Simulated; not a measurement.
Calculated with an electronic-structure code (gas phase, PBE0-D4/def2-TZVP geometries, no zero-point term in ΔE). CCSD(T)/CBS is the MP2 limit (def2-TZVPP, def2-QZVPP) plus CCSD(T) − MP2 in def2-TZVPP, frozen cores. DFT in def2-TZVPP. def2 core potentials past Kr. For In, Se outer-core shells are correlated without core-valence functions, which leaves a few kJ/mol of doubt a bond. Scalar relativity is left out up to krypton. Each species was taken in one conformer, which may not be the lowest.

`C[Se][Al]([Cl])[Cl]` + `FC(F)(F)C1=CC(C(F)(F)F)=[O+][In-]([F])([F])[O]1` → `FC(F)(F)C1=CC(C(F)(F)F)=[O+][Al-]([Cl])([Cl])[O]1` + `C[Se][In]([F])[F]`  (redistribution)

(1) Is it downhill or uphill in electronic energy at CCSD(T)/CBS, and by how much? (Best estimate.)

(2) What do these levels give: ωB97X-V, PBE, CCSD/def2-SVP, SCS-MP2/def2-TZVPP, HF/def2-QZVPP, MP2/def2-QZVPP? (Estimate.)

Largest T1 diagnostic among the species: 0.016.

Results:

(1) Computed: Downhill: ΔE = -123.4 kJ/mol.

(2) Computed: ωB97X-V -132.5, PBE -133.6, CCSD/def2-SVP -118.8, SCS-MP2/def2-TZVPP -127.5, HF/def2-QZVPP -135.8, MP2/def2-QZVPP -127.3 kJ/mol.

At CCSD(T), def2-SVP lies +6.9 kJ/mol from the extrapolated value and def2-TZVPP −2.9 kJ/mol. Leaving LDA and LC-ωPBE aside and taking each functional with its dispersion term where it has one, the values, not all of them listed here, spread over 12.1 kJ/mol, from B3LYP-D4 to PBE-QIDH. LDA lies −8.6 kJ/mol from PBE without D4. In def2-TZVPP, CCSD(T) changes the Hartree–Fock value by +8.3 kJ/mol (the triples alone add +3.1 kJ/mol) and MP2 changes it by +6.1 kJ/mol.

B3LYP here is the variant with VWN-RPA as its local correlation; programs differ in this.

Wall-clock times of runs on species here (8 to 17 atoms): LC-wPBE/def2-TZVPP single point (4 runs), 2.6 to 4 s each on 4 to 11 threads, plus one NVIDIA H100 GPU for 2 of the runs; PBE0-D4/def2-TZVP vibrational analysis (2 runs), 2.2 to 2.9 min each on 4 threads. They ran on various AMD EPYC and Arm Neoverse processors. The hosts were shared, and the program was a development build.
